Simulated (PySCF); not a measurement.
The PySCF input:
```python
from pyscf import gto, scf, dft

mol = gto.M(
    atom='''
C     0.778107   -0.044517   -0.909686
C     2.092597   -0.141628   -0.226940
C    -0.268691    0.759849   -0.473523
H     0.647960   -0.640511   -1.793652
H     2.070014   -1.133784    0.335536
Cl   -1.353220   -0.309787    0.715656
H     2.871909   -0.185977   -0.852257
H     2.180019    0.565693    0.562937
H     0.012868    1.587677    0.156013
H    -0.985358    1.027261   -1.257119
''',
    basis='sto-3g',
    charge=0,
    spin=1,
    verbose=3,
)

mf = dft.UKS(mol)
mf.xc = 'pbe'
mf.kernel()
g = mf.nuc_grad_method()
grad = g.kernel()
```

### Question
What does this run give for the HOMO energy, total energy, nuclear repulsion energy, Mulliken (on the basis functions themselves) charges in atom order?

### Answer

| Quantity | Result |
|---|---|
| HOMO energy | -3.02 eV |
| total energy | -571.2523 Eh |
| nuclear repulsion energy | 150.9836 Eh |
| Mulliken (on the basis functions themselves) charges in atom order | C1 -0.03, C2 -0.28, C3 -0.14, H4 0.09, H5 0.10, Cl6 -0.20, H7 0.12, H8 0.10, H9 0.12, H10 0.12 |

These values belong to the state on which the SCF converged, which isn't shown to be the lowest.
